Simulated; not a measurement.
Consider the ligand exchange at the Al–C bond: `N=[CH][AlH][F]` + `CN[SiH3]` → `C[N]([SiH3])[AlH][F]` + `C=N`.

Isolated molecules relaxed with PBE0-D4/def2-TZVP; ΔE leaves out vibrations. CCSD(T)/CBS adds triple-zeta CCSD(T) − MP2 to the extrapolated MP2 energy (def2 sets, frozen cores). This one scheme is used for every species. Functionals use def2-TZVPP. Each species was taken in one conformer, which may not be the lowest.

**Question.** Is it downhill or uphill in electronic energy at CCSD(T)/CBS, and by how much? (Best estimate.)

**Answer.** The calculation gave: Downhill: ΔE = -113.1 kJ/mol.

**Question.** What do these levels give: ωB97X-V, PBE0, MP2/def2-TZVPP, SCS-MP2/def2-TZVPP, CCSD(T)/def2-TZVPP, HF/def2-QZVPP? (Estimate.)

**Answer.** The program gave: ωB97X-V -109.0, PBE0 -103.3, MP2/def2-TZVPP -118.8, SCS-MP2/def2-TZVPP -116.9, CCSD(T)/def2-TZVPP -114.9, HF/def2-QZVPP -111.0 kJ/mol.

Largest T1 diagnostic among the species: 0.013.

From PBE to PBE0 (25 % exact exchange), in def2-TZVPP and without D4, ΔE moves by −4.0 kJ/mol. In def2-TZVPP, CCSD(T) changes the Hartree–Fock value by −4.3 kJ/mol (the triples alone add −0.4 kJ/mol) and MP2 changes it by −8.2 kJ/mol.

Wall-clock times of runs on species here (5 to 12 atoms): PBE0-D4/def2-TZVPP single point (4 runs), 0.8 to 5.5 s each on 2 to 4 threads; PBE0-D4/def2-TZVP vibrational analysis (3 runs), 11 s to 2.8 min each on 2 threads. They ran on Arm Neoverse V1 or Intel Xeon at 2.5 GHz (where recorded). Some hosts were shared with other jobs. The program was a development build.
